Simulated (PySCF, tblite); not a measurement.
Isomers of C6H10O2SSi, one GFN2-xTB conformer each. Single-point energies are computed at PBE0/pcSseg-1 (PySCF, gas phase, no added dispersion term), electronic only.

Question: Rank them by PBE0/pcSseg-1 energy, lowest first (kJ/mol).
A. `[CH3:1][S:2][SiH2:3][CH2:4][C:5]1=[CH:6][O:7][C:8](=[O:9])[CH2:10]1` with C1–S2–Si3–C4 -179°, S2–Si3–C4–C5 -64°, Si3–C4–C5–C6 -93°
B. `[O:1]=[CH:2][O:3][C@@H:4]1[CH2:5][C@@:6]12[CH2:7][C@@H:8]2[S:9][SiH3:10]` with O1–C2–O3–C4 -1°, C2–O3–C4–C5 142°, C7–C8–S9–Si10 -160°
C. `[CH3:1][S:2]/[CH:3]=[CH:4]/[C@H:5]1[O:6][CH2:7][SiH2:8][C:9]1=[O:10]` with C1–S2–C3–C4 0°, C3–C4–C5–O6 151°, C4–C5–O6–C7 75°, C5–O6–C7–Si8 38°, O6–C7–Si8–C9 -18°, C7–Si8–C9–O10 180°
D. `[CH3:1][C:2](=[O:3])/[CH:4]=[CH:5]/[Si@H:6]1[O:7][CH2:8][CH2:9][S:10]1` with C1–C2–C4–C5 175°, C4–C5–Si6–O7 -9°, C5–Si6–O7–C8 134°, Si6–O7–C8–C9 -39°, O7–C8–C9–S10 45°, C8–C9–S10–Si6 -29°
E. `[CH2:1]=[C:2]1[CH2:3][C@H:4]([C:5](=[O:6])[O:7][SiH2:8][CH3:9])[S:10]1` with C3–C4–C5–O6 -6°, C4–C5–O7–Si8 175°, C5–O7–Si8–C9 -178°
F. `[CH3:1][S:2][C@@H:3]1[CH2:4][C:5]([SiH2:6][CH:7]=[O:8])=[CH:9][O:10]1` with C1–S2–C3–C4 60°, C4–C5–Si6–C7 -56°, C5–Si6–C7–O8 0°
G. `[CH3:1][S:2]/[CH:3]=[CH:4]\[C@H:5]1[O:6][CH2:7][SiH2:8][C:9]1=[O:10]` with C1–S2–C3–C4 -167°, C3–C4–C5–O6 137°, C4–C5–O6–C7 75°, C5–O6–C7–Si8 40°, O6–C7–Si8–C9 -20°, C7–Si8–C9–O10 -178°

Answer: D (0.0), E (59.9), A (60.5), F (249.7), B (251.5), C (290.6), G (294.8).

As drawn, the lowest has an Si–O bond, which the highest lacks. Neighbours about 10 kJ/mol apart or less (C=C1C[C@H](C(=O)O[SiH2]C)S1 and CS[SiH2]CC1=COC(=O)C1; CS[C@@H]1CC([SiH2]C=O)=CO1 and O=CO[C@@H]1C[C@@]12C[C@@H]2S[SiH3]; CS/C=C/[C@H]1OC[SiH2]C1=O and CS/C=C\[C@H]1OC[SiH2]C1=O) can change places with a better method, another conformer or zero-point energy. CS/C=C/[C@H]1OC[SiH2]C1=O and CS/C=C\[C@H]1OC[SiH2]C1=O are stereoisomers, 4.2 kJ/mol apart in the conformers taken. GFN2-xTB itself gives, in the same order: 0.0, 8.1, 22.7, 242.3, 141.6, 255.9, 260.4. Both levels put the same isomer lowest; measured from each level's own lowest isomer, the values differ by up to 109.9 kJ/mol (O=CO[C@@H]1C[C@@]12C[C@@H]2S[SiH3]: 141.6 against 251.5).

Question: Which frontier levels, dipoles and rotational constants go with these structures?

Answer: 
```tsv
SMILES	HOMO (eV, PBE0/pcSseg-1)	LUMO (eV)	dipole (D)	A, B, C (MHz)
CC(=O)/C=C/[Si@H]1OCCS1	-6.97	-2.10	3.91	2017, 457.0, 429.8
C=C1C[C@H](C(=O)O[SiH2]C)S1	-6.37	-0.84	2.03	2694, 468.4, 430.7
CS[SiH2]CC1=COC(=O)C1	-6.82	-0.48	5.55	1773, 517.5, 440.4
CS[C@@H]1CC([SiH2]C=O)=CO1	-6.42	-1.56	3.34	1565, 684.6, 547.4
O=CO[C@@H]1C[C@@]12C[C@@H]2S[SiH3]	-6.84	-0.07	1.94	1333, 724.8, 612.3
CS/C=C/[C@H]1OC[SiH2]C1=O	-6.14	-1.60	3.46	1760, 505.8, 471.6
CS/C=C\[C@H]1OC[SiH2]C1=O	-6.09	-1.47	2.85	2388, 490.8, 445.3
```

Question: What happens when harmonic zero-point energies from GFN2-xTB frequencies are added?

Answer: 
```json
{"SMILES": "CC(=O)/C=C/[Si@H]1OCCS1", "ZPE (kJ/mol)": "388.8", "electronic (kJ/mol)": "0.0", "with ZPE (kJ/mol)": "0.0"}
{"SMILES": "C=C1C[C@H](C(=O)O[SiH2]C)S1", "ZPE (kJ/mol)": "377.2", "electronic (kJ/mol)": "59.9", "with ZPE (kJ/mol)": "48.4"}
{"SMILES": "CS[SiH2]CC1=COC(=O)C1", "ZPE (kJ/mol)": "380.3", "electronic (kJ/mol)": "60.5", "with ZPE (kJ/mol)": "52.1"}
{"SMILES": "CS[C@@H]1CC([SiH2]C=O)=CO1", "ZPE (kJ/mol)": "375.3", "electronic (kJ/mol)": "249.7", "with ZPE (kJ/mol)": "236.2"}
{"SMILES": "O=CO[C@@H]1C[C@@]12C[C@@H]2S[SiH3]", "ZPE (kJ/mol)": "373.9", "electronic (kJ/mol)": "251.5", "with ZPE (kJ/mol)": "236.7"}
{"SMILES": "CS/C=C/[C@H]1OC[SiH2]C1=O", "ZPE (kJ/mol)": "375.3", "electronic (kJ/mol)": "290.6", "with ZPE (kJ/mol)": "277.1"}
{"SMILES": "CS/C=C\\[C@H]1OC[SiH2]C1=O", "ZPE (kJ/mol)": "374.9", "electronic (kJ/mol)": "294.8", "with ZPE (kJ/mol)": "281.0"}
```

The zero-point energies span 14.9 kJ/mol. The order is unchanged.

Wall times with 20 atoms in the input: PBE0/pcSseg-1 NMR shielding in PySCF (7 runs), 60 s to 1.9 min each. They ran on one thread of Arm Neoverse N1 or Arm Neoverse V1. The times give a sense of scale. The hosts were shared, so the times are rough.
